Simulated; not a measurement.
All-electron atom: the ytterbium ion Yb2+ in [Xe] 4f14 (the NIST ground configuration). All-electron calculation, scalar-relativistic Kohn-Sham, BP86, spin-polarised, spherical densities, finite nucleus; Fermi nuclear charge, rms radius 5.3108 fm. Program: a radial shooting solver on a logarithmic mesh with Libxc functionals.

Radial electron density D(r) = 4 pi r^2 rho(r):

```
   r/bohr * D(r) (the largest magnitude, 127, reaches the edge; | marks zero)
 0.001129 |  *
 0.001531 |    *
 0.002074 |       *
 0.002811 |           *
  0.00381 |                 *
 0.005164 |                       *
 0.006998 |                               *
 0.009485 |                                     *
  0.01285 |                                        *
  0.01742 |                                       *
  0.02361 |                                    *
    0.032 |                                     *
  0.04337 |                                               *
  0.05877 |                                                      *
  0.07965 |                                                 *
    0.108 |                                         *
   0.1463 |                                               *
   0.1983 |                                             *
   0.2687 |                           *
   0.3642 |                        *
   0.4936 |                           *
   0.6689 |                *
   0.9066 |        *
    1.229 |    *
    1.665 |  *
    2.257 |*
    3.058 *
    4.145 *
    5.618 *
```

D(r) has 4 maxima, at r = 0.0134, 0.0607, 0.169, 0.456 bohr, and minima at 0.0258, 0.110, 0.323 bohr, inside which lie 1.92, 11.08, 29.72 electrons.

The calculation behind this took 0.39 s on one thread (processor not recorded).
